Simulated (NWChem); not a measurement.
System: GaH3SCl2; SMILES of its parts S.[Cl][GaH][Cl]

The following NWChem deck was run.

```
start job
memory heap 200 mb stack 900 mb global 1100 mb
geometry units angstroms noautoz
  Ga    -0.146581    -0.189880     0.642589
  H      0.102362    -0.308822     2.178897
  Cl     1.075534    -1.322336    -0.785330
  Cl    -2.146727     0.255300    -0.142762
  S      0.857717     2.140502    -0.045558
  H      1.443069     1.482730    -1.089931
  H     -0.300724     2.338112    -0.741886
end
basis spherical
  Ga library def2-svp
  H library def2-svp
  Cl library def2-svp
  S library def2-svp
end
dft
  xc mn15
  grid xfine
  iterations 150
  mulliken
end
task dft gradient
```

Output (shortened):

```
             Northwest Computational Chemistry Package (NWChem) 7.3.0
             --------------------------------------------------------

 C1  symmetry detected

                             Geometry "geometry" -> ""
                             -------------------------

 Output coordinates in angstroms (scale by  1.889725989 to convert to a.u.)

  No.       Tag          Charge          X              Y              Z
 ---- ---------------- ---------- -------------- -------------- --------------
    1 Ga                  31.0000    -0.32366498     0.00075351     0.61677257
    2 H                    1.0000    -0.27662450    -0.00007491     2.17694839
    3 Cl                  17.0000    -0.83898218    -1.82049572    -0.49339577
    4 Cl                  17.0000    -0.83130496     1.82432746    -0.49337389
    5 S                   16.0000     2.19002472    -0.00502956    -0.15405275
    6 H                    1.0000     1.82955832    -0.99058515    -1.02855838
    7 H                    1.0000     1.83516657     0.98263462    -1.02841144

 Effective nuclear repulsion energy (a.u.)     530.8102766368

                                 NWChem DFT Module
                                 -----------------

 Summary of "ao basis" -> "ao basis" (spherical)
 ------------------------------------------------------------------------------
       Tag                 Description            Shells   Functions and Types
 ---------------- ------------------------------  ------  ---------------------
 Ga                         def2-svp                12       32   5s4p3d
 H                          def2-svp                 3        5   2s1p
 Cl                         def2-svp                 8       18   4s3p1d
 S                          def2-svp                 8       18   4s3p1d

            General Information
            -------------------
          SCF calculation type: DFT
          Wavefunction type:  closed shell.
          No. of atoms     :     7
          No. of electrons :    84
           Alpha electrons :    42
            Beta electrons :    42
          Charge           :     0
          Spin multiplicity:     1
          Use of symmetry is: off; symmetry adaption is: off
          Maximum number of iterations: 150
          AO basis - number of functions:   101
                     number of shells:    45
          Convergence on energy requested:  1.00D-06
          Convergence on density requested:  1.00D-05
          Convergence on gradient requested:  5.00D-04

              XC Information
              --------------
                         MN15 Method XC Functional
                     Hartree-Fock (Exact) Exchange  0.440
                          MN15 Exchange Functional  1.000
                        MN15 Correlation Potential  1.000

             Grid Information
             ----------------
          Grid used for XC integration:  xfine
          Radial quadrature: Mura-Knowles
          Angular quadrature: Lebedev.
          Tag              B.-S. Rad. Rad. Pts. Rad. Cut. Ang. Pts.
          ---              ---------- --------- --------- ---------
          Ga                  1.30      160          10.0      1454
          H                   0.35      100          11.0      1202
          Cl                  1.00      125          11.0      1454
          S                   1.00      125          10.0      1454
          Grid pruning is: on
          Number of quadrature shells:   835
          Spatial weights used:  Erf1

      Superposition of Atomic Density Guess
      -------------------------------------

 Sum of atomic energies:       -3240.46805493

      Non-variational initial energy
      ------------------------------

 Total energy =   -3241.111268
 1-e energy   =   -5565.301041
 2-e energy   =    1793.379497
 HOMO         =      -0.334594
 LUMO         =       0.041601

     ---------------------------------------------
      Total Density - Mulliken Population Analysis
     ---------------------------------------------

    Atom       Charge   Shell Charges
 -----------   ------   -------------------------------------------------------
    1 Ga  31    30.03   2.00  2.00  2.00  0.89  0.13  6.00  5.98  0.57  0.36  8.10  1.83  0.17
    2 H    1     1.14   0.67  0.47  0.01
    3 Cl  17    17.56   2.00  1.99  1.23  0.72  5.94  2.20  3.46  0.01
    4 Cl  17    17.56   2.00  1.99  1.23  0.72  5.94  2.20  3.46  0.01
    5 S   16    16.14   2.00  1.99  1.19  0.63  5.94  1.72  2.65  0.03
    6 H    1     0.79   0.56  0.20  0.03
    7 H    1     0.79   0.56  0.20  0.03

   convergence    iter        energy       DeltaE   RMS-Dens  Diis-err
 ---------------- ----- ----------------- --------- --------- ---------
 d= 0,ls=0.0,diis     1  -3244.5039386329 -3.78D+03  1.15D-02  1.32D+00
 d= 0,ls=0.0,diis     2  -3244.5640693395 -6.01D-02  5.92D-03  1.98D-01
 d= 0,ls=0.0,diis     3  -3244.5841294600 -2.01D-02  2.32D-03  5.96D-02
 d= 0,ls=0.0,diis     4  -3244.5926329392 -8.50D-03  2.57D-04  3.68D-03
 d= 0,ls=0.0,diis     5  -3244.5928482546 -2.15D-04  5.83D-05  1.07D-04
  Resetting Diis
 d= 0,ls=0.0,diis     6  -3244.5928550768 -6.82D-06  1.96D-05  4.38D-06
 d= 0,ls=0.0,diis     7  -3244.5928557365 -6.60D-07  6.31D-06  1.30D-07

         Total DFT energy =    -3244.592855736519
      One electron energy =    -5564.984618550748
           Coulomb energy =     1947.848308583596
    Exchange-Corr. energy =     -158.266822406202
 Nuclear repulsion energy =      530.810276636835

 Numeric. integr. density =       84.000000056352

                       DFT Final Molecular Orbital Analysis
                       ------------------------------------

 Vector   40  Occ=2.000000D+00  E=-3.425869D-01
              MO Center= -2.7D-01,  1.9D-03, -3.5D-01, r^2= 5.3D+00
   Bfn.  Coefficient  Atom+Function         Bfn.  Coefficient  Atom+Function
  ----- ------------  ---------------      ----- ------------  ---------------
    48      0.346639  3 Cl px                66      0.347323  4 Cl px
    84      0.280725  5 S  px                45      0.271990  3 Cl px
    63      0.272539  4 Cl px                81      0.219306  5 S  px
    50      0.181819  3 Cl pz                68      0.181469  4 Cl pz
    42      0.155711  3 Cl px                60      0.156023  4 Cl px

 Vector   41  Occ=2.000000D+00  E=-3.357833D-01
              MO Center= -8.1D-01,  3.0D-03, -4.5D-01, r^2= 4.5D+00
   Bfn.  Coefficient  Atom+Function         Bfn.  Coefficient  Atom+Function
  ----- ------------  ---------------      ----- ------------  ---------------
    49      0.347818  3 Cl py                67      0.347372  4 Cl py
    46      0.271492  3 Cl py                64      0.271151  4 Cl py
    50     -0.256513  3 Cl pz                68      0.256924  4 Cl pz
    47     -0.200864  3 Cl pz                65      0.201183  4 Cl pz
    43      0.155285  3 Cl py                61      0.155089  4 Cl py

 Vector   42  Occ=2.000000D+00  E=-3.336596D-01
              MO Center= -3.0D-01, -3.9D-04,  9.4D-02, r^2= 5.3D+00
   Bfn.  Coefficient  Atom+Function         Bfn.  Coefficient  Atom+Function
  ----- ------------  ---------------      ----- ------------  ---------------
    50      0.333322  3 Cl pz                68      0.332970  4 Cl pz
    84     -0.260277  5 S  px                47      0.258918  3 Cl pz
    65      0.258639  4 Cl pz                33     -0.232713  2 H  s
    34     -0.219768  2 H  s                 81     -0.181132  5 S  px
    44      0.148108  3 Cl pz                62      0.147949  4 Cl pz

 Vector   43  Occ=0.000000D+00  E= 9.609201D-03
              MO Center=  1.8D+00, -2.0D-02, -3.8D-01, r^2= 3.4D+00
   Bfn.  Coefficient  Atom+Function         Bfn.  Coefficient  Atom+Function
  ----- ------------  ---------------      ----- ------------  ---------------
    85      0.859444  5 S  py                93      0.747293  6 H  s
    98     -0.723677  7 H  s                 16      0.369500  1 Ga py
    92      0.333480  6 H  s                 97     -0.324528  7 H  s
    82      0.278657  5 S  py                79      0.162102  5 S  py
    41      0.153503  3 Cl s                 59     -0.147457  4 Cl s

 Vector   44  Occ=0.000000D+00  E= 9.813251D-03
              MO Center=  5.0D-01,  1.6D-02,  2.7D-01, r^2= 4.3D+00
   Bfn.  Coefficient  Atom+Function         Bfn.  Coefficient  Atom+Function
  ----- ------------  ---------------      ----- ------------  ---------------
     4      0.794862  1 Ga s                 86     -0.488900  5 S  pz
    15      0.458512  1 Ga px                12      0.401726  1 Ga px
    98     -0.387206  7 H  s                 93     -0.338812  6 H  s
     3     -0.322254  1 Ga s                 77      0.254438  5 S  s
    84      0.233377  5 S  px                17     -0.212836  1 Ga pz

[...]

                         DFT ENERGY GRADIENTS

    atom               coordinates                        gradient
                 x          y          z           x          y          z
   1 Ga     -0.611638   0.001424   1.165531    0.002299  -0.000024   0.004133
   2 H      -0.522745  -0.000142   4.113836    0.000210  -0.000020   0.004135
   3 Cl     -1.585446  -3.440238  -0.932383   -0.002544  -0.007874  -0.004201
   4 Cl     -1.570939   3.447479  -0.932341   -0.002530   0.007926  -0.004239
   5 S       4.138547  -0.009504  -0.291117    0.009501  -0.000019   0.014451
   6 H       3.457364  -1.871934  -1.943693   -0.003494  -0.006919  -0.007143
   7 H       3.467962   1.856910  -1.943416   -0.003442   0.006930  -0.007136
```

Level: MN15/def2-SVP. Structure relaxed at the PBE-D3(BJ)/def2-SVP level.
